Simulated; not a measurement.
Calculated with an electronic-structure code (gas phase, PBE0-D4/def2-TZVP geometries, no zero-point term in ΔE). CBS: MP2 limit from def2 TZ/QZ plus the TZ coupled-cluster correction, frozen cores. Functionals use def2-TZVPP. For Br, Ga outer-core shells are correlated without core-valence functions, which leaves a few kJ/mol of doubt a bond. Scalar relativity is left out up to krypton. One conformer a species, not always the lowest.

Consider the ligand exchange at the Si–S bond: `CBS[SiH3]` + `[OH][Ga]([OH])[Br]` → `[OH][Ga]([Br])[O][SiH3]` + `CBS`.

`CBS[SiH3]`:

Z-matrix (Å, degrees):
```
C
B 1 1.556
H 1 1.097 2 109.4
H 1 1.091 2 115.0 3 -122.7
H 1 1.097 2 109.4 3 114.7
S 2 1.793 1 120.7 3 122.6
H 2 1.200 1 120.8 3 -57.3
Si 6 2.149 2 99.2 1 -180.0
H 8 1.484 6 107.0 2 -179.8
H 8 1.483 6 110.3 2 -60.5
H 8 1.483 6 110.3 2 60.9
```

`[OH][Ga]([OH])[Br]`:

Z-matrix (Å, degrees):
```
Ga
O 1 1.767
Br 1 2.265 2 119.2
O 1 1.773 2 119.0 3 180.0
H 2 0.961 1 112.4 3 -180.0
H 4 0.960 1 113.7 2 180.0
```

`[OH][Ga]([Br])[O][SiH3]`:

Cartesian coordinates in Å:
```
O -1.791 -2.283 0.605
Ga -1.147 -0.865 -0.227
Br -2.183 -0.060 -2.062
O 0.315 -0.103 0.406
Si 1.287 1.168 0.052
H -1.263 -2.528 1.370
H 2.677 0.816 0.438
H 1.248 1.487 -1.400
H 0.857 2.368 0.817
```

`CBS`:

Z-matrix (Å, degrees):
```
C
B 1 1.558
H 1 1.096 2 109.5
H 1 1.096 2 109.6 3 115.0
H 1 1.092 2 115.2 3 -122.5
S 2 1.782 1 119.7 3 122.5
H 2 1.195 1 121.8 3 -57.5
H 6 1.343 2 98.9 1 -180.0
```

CCSD(T)/CBS gives -11.4 kcal/mol.

Question: Another level gave -11.2 kcal/mol. Which?
A. r2SCAN0-D4/def2-TZVPP
B. HF/def2-TZVPP
C. RPA@PBE/def2-TZVPP
D. PBE0-D4/def2-TZVPP

Answer: A. r2SCAN0-D4 -11.2, RPA@PBE/def2-TZVPP -13.2, HF/def2-TZVPP -16.6, PBE0-D4 -9.2 kcal/mol.

Largest T1 diagnostic among the species: 0.013.

Leaving LDA and LC-ωPBE aside and taking each functional with its dispersion term where it has one, the values, not all of them listed here, spread over 6.9 kcal/mol, from BHLYP-D4 to revPBE-D4. In def2-TZVPP, CCSD(T) changes the Hartree–Fock value by +4.2 kcal/mol (the triples alone add +0.8 kcal/mol) and MP2 changes it by +5.0 kcal/mol.

CCSD(T)/CBS has its own doubt, a few kJ/mol and more with outer-core shells, so smaller differences from it don't rank the levels.

Wall times of runs on species here (6 to 11 atoms): revPBE-D4/def2-TZVPP single point (4 runs), 0.55 to 4.1 s each on 2 to 4 threads; PBE0-D4/def2-TZVPP single point (4 runs), 0.9 to 8.5 s each on 2 to 4 threads; r2SCAN0-D4/def2-TZVPP single point (4 runs), 1.2 to 11 s each on 2 to 4 threads; PBE0-D4/def2-TZVP vibrational analysis (4 runs), 27 s to 3.4 min each on 2 to 4 threads, plus one NVIDIA H100 GPU for one of the runs. They ran on various AMD EPYC and Arm Neoverse processors (where recorded). Some hosts and some GPUs were shared with other jobs. The program was a development build.
